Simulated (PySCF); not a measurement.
Predicted microwave data (PBE0/pcSseg-1 in PySCF (dipole) on a GFN2-xTB geometry, gas phase) for one isomer of C4H9ClO3Si:

```
Rotational constants : A = 1949, B = 751.4, C = 594.7 MHz
Dipole components    : |μa| = 2.44 D, |μb| = 0.34 D, |μc| = 1.09 D
Inertial defect      : -82.09 u·Å²
κ                    : -0.77
```

Task: Which structure is it? (One computed conformer of each.)
A. `[CH3:1][O:2][Si:3]1([Cl:4])[CH2:5][O:6][CH2:7][O:8][CH2:9]1` with C1–O2–Si3–Cl4 53°, O2–Si3–C5–O6 84°, Si3–C5–O6–C7 54°, C5–O6–C7–O8 -74°, O6–C7–O8–C9 76°
B. `[CH3:1][CH2:2][O:3][Si:4]([OH:5])([OH:6])/[CH:7]=[CH:8]/[Cl:9]` with C1–C2–O3–Si4 61°, C2–O3–Si4–O5 40°, O3–Si4–O5–H 160°, O3–Si4–O6–H 30°, O3–Si4–C7–C8 -121°
C. `[CH3:1][O:2][C@@H:3]1[O:4][SiH2:5][O:6][CH2:7][C@H:8]1[Cl:9]` with C1–O2–C3–O4 -64°, O2–C3–O4–Si5 -77°, C3–O4–Si5–O6 -15°, O4–Si5–O6–C7 8°, Si5–O6–C7–C8 -28°
D. `[CH3:1][C:2](=[O:3])[O:4][C@H:5]([CH2:6][Cl:7])[O:8][SiH3:9]` with C1–C2–O4–C5 -177°, C2–O4–C5–C6 -164°, O4–C5–C6–Cl7 170°, O4–C5–O8–Si9 -117°
E. `[CH3:1][C@@H:2]([O:3][CH:4]=[O:5])[Si@@H:6]([OH:7])[CH2:8][Cl:9]` with C1–C2–O3–C4 103°, C2–O3–C4–O5 4°, C1–C2–Si6–O7 74°, C2–Si6–O7–H 162°, C2–Si6–C8–Cl9 -144°

Result: E. It is C[C@@H](OC=O)[Si@@H](O)CCl, an asymmetric top, point group C1. The candidates at the same level (rigid rotor, commonest isotopes):

| SMILES | A (MHz) | B (MHz) | C (MHz) | μa (D) | μb (D) | μc (D) | Δ (u·Å²) | point group | rotor |
| --- | --- | --- | --- | --- | --- | --- | --- | --- | --- |
| CCO[Si](O)(O)/C=C/Cl | 1657 | 596.2 | 500.2 | 1.32 | 0.06 | 0.22 | -142.21 | C1 | asymmetric top |
| CC(=O)O[C@H](CCl)O[SiH3] | 1562 | 745.5 | 548.9 | 1.62 | 1.53 | 0.79 | -80.76 | C1 | asymmetric top |
| C[C@@H](OC=O)[Si@@H](O)CCl | 1949 | 751.4 | 594.7 | 2.44 | 0.34 | 1.09 | -82.09 | C1 | asymmetric top |
| CO[C@@H]1O[SiH2]OC[C@H]1Cl | 1579 | 1080 | 864.6 | 2.11 | 1.06 | 0.73 | -203.42 | C1 | asymmetric top |
| CO[Si]1(Cl)COCOC1 | 1639 | 871.7 | 776.3 | 1.23 | 0.16 | 0.88 | -237.00 | C1 | asymmetric top |

`CCO[Si](O)(O)/C=C/Cl` has B 21 % too low; `CO[C@@H]1O[SiH2]OC[C@H]1Cl` has C 45 % too high; `CC(=O)O[C@H](CCl)O[SiH3]` has A 20 % too low; `CO[Si]1(Cl)COCOC1` has C 31 % too high. No structure here is proved a minimum.

Time and hardware: 5 timed runs behind this (PBE0/pcSseg-1 NMR shielding; inputs of 18 atoms) took 38 to 89 s of wall time each (median 48 s), on one thread of various Arm Neoverse and Intel Xeon processors. The hosts were shared, so the times are rough.
